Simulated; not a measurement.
Values are calculated unless marked as measured or tabulated.
Q: These are the eigenvalues of the occupied orbitals of an atom or ion with whole-number occupations (Ry). Code: a radial shooting solver on a logarithmic mesh with Libxc functionals. Model: Dirac Kohn-Sham, SOGGA, spin-unpolarised, spherical densities, finite nucleus; Fermi nuclear charge, rms radius of each element as measured or else 0.836 A^(1/3) + 0.57 fm.

orbital  eigenvalue
1s1/2     -14762.79
2s1/2     -3026.053
2p1/2     -2956.399
2p3/2     -2073.912
3s1/2     -814.1296
3p1/2     -778.3324
3p3/2     -564.3413
3d3/2     -506.5553
3d5/2     -470.8529
4s1/2     -234.5801
4p1/2     -216.6705
4p3/2     -155.3503
4d3/2     -127.1403
4d5/2     -117.4379
4f5/2     -80.45740
4f7/2     -77.58605
5s1/2     -61.95587
5p1/2     -53.81257
5p3/2     -36.01386
5d3/2     -24.06595
5d5/2     -21.57896
6s1/2     -11.79501
6p1/2      -8.77477
5f5/2      -7.40771
5f7/2      -6.86577
6p3/2      -4.90880
6d3/2      -1.43012
7s1/2      -1.11663
6d5/2      -1.11228
7p1/2      -0.48288
7p3/2      -0.17760

Which element is it, and in what charge state? The configuration may be excited. Open shells, if any, are shared by 2j + 1.

A: Z = 114, flerovium, charge 0: Fl in [Rn] 5f14 6d10 7s2 7p2. The list shows which subshells hold electrons but not how many an open one holds; the 1s level, -7381.4 hartree, gives Z - s = 121.5 by -(Z - s)^2/2, which with screening and relativity narrows Z to a few neighbours, and the depths of the outer levels then fix element, charge and occupations together.

Cost: the run behind this took 0.3 s (wall time) on one thread (processor not recorded).
